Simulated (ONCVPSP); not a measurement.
# Scattering properties, ONCV potential for O (Z = 8)

oxygen (O), optimised norm-conserving Vanderbilt (ONCV), made with ONCVPSP 4.0.1 (LDA (Perdew-Wang 92), scalar-relativistic). Core [He], reference 2s2 2p3 (charge +1). Waves: 2s: rc 0.85 bohr, ncon 3, nbas 6, qcut 8.5 1/bohr, local; 2p: rc 1.25 bohr, ncon 5, nbas 9, qcut 13.4 1/bohr, 2 projectors, debl 3.8 Ha; d scattering state at 0.05 Ha: rc 1.58 bohr, ncon 4, nbas 9, qcut 6.4 1/bohr, 1 projector. Local part: the s channel. Core correction: Teter function, fcfact 2, rcfact 1.8.

The phase is arctan(r·R′/R) of the radial function R(r), unwrapped; energies in Ha, scanned from -3 to 5 Ha. A pole is an energy at which the radial function vanishes at the test radius. The pseudo phase is shifted by a multiple of π to meet the all-electron one at the reference energy, and phase errors are pseudo minus all-electron; the curves can meet again beyond the range given. Levels narrower than the energy grid can be missing from the lists of poles.

Problem. For each channel, where are the poles, and over which energies does the pseudopotential scatter like the atom?

Solution.

| channel | radius (bohr) | reference energy (Ha) | poles, all-electron | poles, pseudo | unbroken range about the reference energy with phases within 0.05 rad | phase error 1 Ha above the reference energy (rad) |
| --- | --- | --- | --- | --- | --- | --- |
| s | 0.86 | -1.45 | none | none | the whole range | -0.001 |
| p | 1.27 | -0.90 | 0.43 | 0.43 | the whole range | +0.000 |
| d | 1.60 | 0.05 | 3.63 | 3.72 | the whole range | +0.002 |

Phases in the d channel:

| E (Ha) | all-electron | pseudo |
| --- | --- | --- |
| -2.98 | 1.250 | 1.250 |
| -2.76 | 1.236 | 1.236 |
| -2.54 | 1.219 | 1.220 |
| -2.32 | 1.201 | 1.201 |
| -2.10 | 1.180 | 1.180 |
| -1.88 | 1.156 | 1.156 |
| -1.66 | 1.128 | 1.128 |
| -1.44 | 1.094 | 1.094 |
| -1.22 | 1.054 | 1.054 |
| -1.00 | 1.004 | 1.004 |
| -0.78 | 0.941 | 0.941 |
| -0.56 | 0.861 | 0.861 |
| -0.34 | 0.755 | 0.755 |
| -0.12 | 0.614 | 0.614 |
| 0.10 | 0.423 | 0.423 |
| 0.32 | 0.173 | 0.174 |
| 0.54 | -0.124 | -0.123 |
| 0.76 | -0.426 | -0.425 |
| 0.98 | -0.688 | -0.686 |
| 1.20 | -0.890 | -0.888 |
| 1.42 | -1.041 | -1.039 |
| 1.64 | -1.154 | -1.151 |
| 1.86 | -1.241 | -1.238 |
| 2.08 | -1.309 | -1.306 |
| 2.30 | -1.364 | -1.360 |
| 2.52 | -1.410 | -1.405 |
| 2.74 | -1.449 | -1.444 |
| 2.96 | -1.484 | -1.478 |
| 3.18 | -1.514 | -1.508 |
| 3.40 | -1.543 | -1.535 |
| 3.62 | -1.570 | -1.560 |
| 3.84 | -1.595 | -1.584 |
| 4.06 | -1.621 | -1.607 |
| 4.28 | -1.647 | -1.631 |
| 4.50 | -1.675 | -1.654 |
| 4.72 | -1.705 | -1.679 |
| 4.94 | -1.738 | -1.706 |

The ONCVPSP run behind this took 2.7 s of wall time on one thread (processor not recorded).
